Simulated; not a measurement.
Values are calculated unless marked as measured or tabulated.
Minus the highest occupied eigenvalue as an estimate of the ionisation energy, Zn20+ to Zn29+. The LB94 potential has the -1/r tail that LDA and GGA lack but no energy functional. Level of theory: Dirac Kohn-Sham, LB94 model potential, spin-unpolarised, spherical densities, finite nucleus; open shells fill j = l - 1/2 first; Fermi nuclear charge, rms radius 3.9283 fm (a radial shooting solver on a logarithmic mesh with Libxc functionals).

species  configuration   HOMO  -e(HOMO) (eV)  <r> (bohr)  IE, NIST (eV)       kind
Zn20+             [Ne]  2p3/2         1828.2       0.195           1847  semi-emp.
Zn21+     [He] 2s2 2p5  2p3/2         1946.0       0.192           1961  semi-emp.
Zn22+     [He] 2s2 2p4  2p3/2         2066.3       0.189           2085  semi-emp.
Zn23+     [He] 2s2 2p3  2p3/2         2189.1       0.186           2214  semi-emp.
Zn24+     [He] 2s2 2p2  2p1/2         2343.3       0.180           2358  semi-emp.
Zn25+     [He] 2s2 2p1  2p1/2         2472.1       0.177           2492  semi-emp.
Zn26+         [He] 2s2  2s1/2         2660.6       0.207           2670  semi-emp.
Zn27+         [He] 2s1  2s1/2         2770.9       0.205         2782.0     theory
Zn28+             [He]  1s1/2        11813.9      0.0499        11864.9     theory
Zn29+              1s1  1s1/2        12264.9      0.0494        12388.9     theory

Reference values: NIST Atomic Spectra Database (exp. = measured, semi-emp. = semi-empirical, theory = theoretical value adopted there). Spin polarisation and multiplet splitting are left out.

Beside tabulated values, note that spin-unpolarised runs miss the spin-polarisation part of the exchange energy of open shells.

Time and hardware: 10 timed runs behind this took 0.02 to 0.05 s of wall time each (median 0.04 s), on one thread (processor not recorded).
